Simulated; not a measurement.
Program: an electronic-structure code. Geometries: PBE0-D4/def2-TZVP. ΔE: electronic, gas phase. CCSD(T)/CBS adds triple-zeta CCSD(T) − MP2 to the extrapolated MP2 energy (def2 sets, frozen cores). Functionals use def2-TZVPP. Scalar relativity is left out up to krypton. One conformer a species, not always the lowest.

`[NH2][Zn][AlH][Cl]` + `BCOC` → `BC[O][AlH][Cl]` + `[CH3][Zn][NH2]`  (redistribution)

`[NH2][Zn][AlH][Cl]`:

```xyz
7

N     1.492   -1.471    0.713
Zn    0.211   -0.328    0.104
Al   -1.535    1.230   -0.616
Cl   -1.073    3.294   -0.529
H     1.468   -2.466    0.558
H     2.432   -1.183    0.930
H    -2.994    0.924   -1.161
```

`BCOC`:

```xyz
11

B    -1.655    1.136    0.066
C    -0.374    0.358   -0.314
O     0.208   -0.371    0.733
C     1.363   -1.056    0.337
H    -2.109    1.114    1.171
H    -2.192    1.774   -0.793
H    -0.621   -0.301   -1.171
H     0.346    1.082   -0.746
H     1.149   -1.780   -0.462
H     1.746   -1.591    1.206
H     2.138   -0.365   -0.027
```

`BC[O][AlH][Cl]`:

```xyz
10

B    -0.468    1.171    0.973
C     0.198   -0.226    0.992
O     0.885   -0.654   -0.158
Al    0.468   -0.807   -1.773
Cl   -1.540   -0.535   -2.319
H    -0.386    1.896    0.023
H    -1.057    1.532    1.950
H    -0.558   -0.969    1.300
H     0.902   -0.221    1.843
H     1.555   -1.186   -2.831
```

`[CH3][Zn][NH2]`:

```xyz
8

C    -0.760    1.272    0.674
Zn    0.160   -0.216   -0.135
N     1.119   -1.541   -0.938
H    -0.209    1.638    1.544
H    -1.761    0.985    1.004
H    -0.858    2.099   -0.033
H     0.738   -2.000   -1.752
H     1.571   -2.237   -0.365
```

Is it downhill or uphill in electronic energy at CCSD(T)/CBS, and by how much? (Best estimate.)

Computed: Downhill: ΔE = -171.8 kJ/mol.

What do these levels give: PBE-D4, PBE0-D4, PBE, SCS-MP2/def2-TZVPP, MP2/def2-QZVPP, MP2/CBS(def2)? (Best estimate.)

The calculation gave: PBE-D4 -152.6, PBE0-D4 -154.7, PBE -149.5, SCS-MP2/def2-TZVPP -178.1, MP2/def2-QZVPP -188.6, MP2/CBS(def2) -188.7 kJ/mol.

Largest T1 diagnostic among the species: 0.015.

In def2-TZVPP, CCSD(T) changes the Hartree–Fock value by −19.2 kJ/mol (the triples alone add −1.5 kJ/mol) and MP2 by −36.1 kJ/mol. The D4 term adds −5.0 kJ/mol with B3LYP and −2.8 kJ/mol with PBE0; it sums over pairs of atoms, weighted by their polarisabilities, and B3LYP, whose exchange is more repulsive, gets the larger term.

B3LYP here is the variant with VWN-RPA as its local correlation; programs differ in this.

Wall-clock times of runs on species here (7 to 11 atoms): PBE-D4/def2-TZVPP single point (4 runs), 1.2 to 3.2 s each; PBE0-D4/def2-TZVPP single point (4 runs), 1.3 to 4.1 s each; MP2/def2-QZVPP single point (2 runs), 18 to 28 s each; PBE0-D4/def2-TZVP relaxation (4 runs), 10 s to 1.9 min each; CCSD(T)/def2-TZVPP single point (2 runs), 99 s to 2 min each; PBE0-D4/def2-TZVP vibrational analysis (3 runs), 43 s to 2.5 min each. They ran on 2 to 4 threads of Arm Neoverse V1 or Arm Neoverse V2. The hosts were shared, and the program was a development build.
